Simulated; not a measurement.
Values are calculated unless marked as measured or tabulated.
Mo, configuration [Kr] 4d5 5s1 (the NIST ground configuration). Code: a radial shooting solver on a logarithmic mesh with Libxc functionals. Model: scalar-relativistic Kohn-Sham, PBE, spin-polarised, spherical densities, finite nucleus; open shells are filled with parallel spins first (spin-orbit coupling, left out, can overturn this in heavy ions); Fermi nuclear charge, rms radius 4.4091 fm.

Unscreened Slater integrals over Kohn-Sham orbitals (eV). They are taken over the spin-up orbitals. Empty in this configuration: 5p.

| integral | value |
|---|---|
| F0(4d,4d) | 12.728 |
| F2(4d,4d) | 6.1209 |
| F4(4d,4d) | 3.9158 |
| F0(4d,5s) | 8.4778 |
| G2(4d,5s) | 2.0108 |
| F0(4d,4p) | 15.243 |
| F2(4d,4p) | 7.0178 |
| G1(4d,4p) | 8.5205 |
| G3(4d,4p) | 5.1376 |
| F0(4d,4s) | 15.729 |
| G2(4d,4s) | 5.9099 |
| F0(4d,5p) | 6.2147 |
| F2(4d,5p) | 1.7034 |
| G1(4d,5p) | 0.99787 |
| G3(4d,5p) | 0.71336 |
| F0(5s,5s) | 7.0789 |
| F0(5s,4p) | 9.0343 |
| G1(5s,4p) | 0.55575 |
| F0(5s,4s) | 9.1206 |
| G0(5s,4s) | 0.34720 |
| F0(5s,5p) | 5.6421 |
| G1(5s,5p) | 3.2553 |
| F0(4p,4p) | 19.717 |
| F2(4p,4p) | 10.340 |
| F0(4p,4s) | 20.764 |
| G1(4p,4s) | 14.037 |
| F0(4p,5p) | 6.4334 |
| F2(4p,5p) | 1.0171 |
| G0(4p,5p) | 0.18384 |
| G2(4p,5p) | 0.22939 |
| F0(4s,4s) | 22.016 |
| F0(4s,5p) | 6.4703 |
| G1(4s,5p) | 0.26013 |
| F0(5p,5p) | 4.8447 |
| F2(5p,5p) | 2.4709 |

Derived for the open shells (J is the average intra-shell exchange parameter used in DFT+U). 4d: Racah B = F2/49 - 5 F4/441 = 0.08052 eV, C = 35 F4/441 = 0.3108 eV, C/B = 3.86, F4/F2 = 0.640, J = (F2 + F4)/14 = 0.7169 eV.

Time and hardware: the run behind this took 0.19 s of wall time on one thread (processor not recorded).
